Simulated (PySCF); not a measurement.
**NMR parameters of [TeBr6]2-**

[TeBr6]2-, [Br6Te]2-, point group Oh.

Bonds: Te1-Br2 2.748 Å, Te1-Br3 2.748 Å, Te1-Br4 2.747 Å, Te1-Br5 2.749 Å, Te1-Br6 2.749 Å, Te1-Br7 2.748 Å.

Total charge -2.

GIAO calculations in PySCF on the PBE0-D3(BJ)/def2-SVP structure: isolated species, scalar relativity only through the core potential, equivalent atoms averaged; basis pcSseg-1 (def2-TZVP on Te).

Question: Give the isotropic shieldings (ppm) with PBE0, wB97X-D.

Answer: 
```
                  atoms           environment  PBE0  wB97X-D
Br2/Br3/Br4/Br5/Br6/Br7  bromine bonded to Te  2122     2225
     HOMO–LUMO gap (eV)                     –  4.50     7.48
```

Question: And the chemical shifts, against references computed in the same way?

Answer: 
```json
{"atoms": "Br2/Br3/Br4/Br5/Br6/Br7", "nucleus, reference": "79Br, HBr", "PBE0": "463", "wB97X-D": "351"}
```

Question: Which part of the shielding of Br2/Br3/Br4/Br5/Br6/Br7 depends on the functional?

Answer: Diamagnetic: PBE0 3125, wB97X-D 3125 ppm; paramagnetic: PBE0 -1003, wB97X-D -900 ppm. The diamagnetic part, set mainly by inner electrons, hardly moves; the paramagnetic part goes with low-lying magnetically allowed excitations and carries the spread.

The ion is multiply charged and has no counter-ions or solvent here.

Te is described by an effective core potential, so it has no shielding of its own here; spin–orbit effects on the atoms bonded to it, which can be large, are absent, and the values of these neighbours are rough. Relativistic effects, spin–orbit coupling among them, are left out; they matter for Br and for the light atoms bonded to it.

Wall-clock times with 7 atoms in the input: PBE0/pcSseg-1 Te:def2-TZVP NMR shielding, 3 min; wB97X-D/pcSseg-1 Te:def2-TZVP NMR shielding, 3.4 min. They ran on one thread of Arm Neoverse V1. Each time covers all that its run computed. The hosts were shared with other jobs.
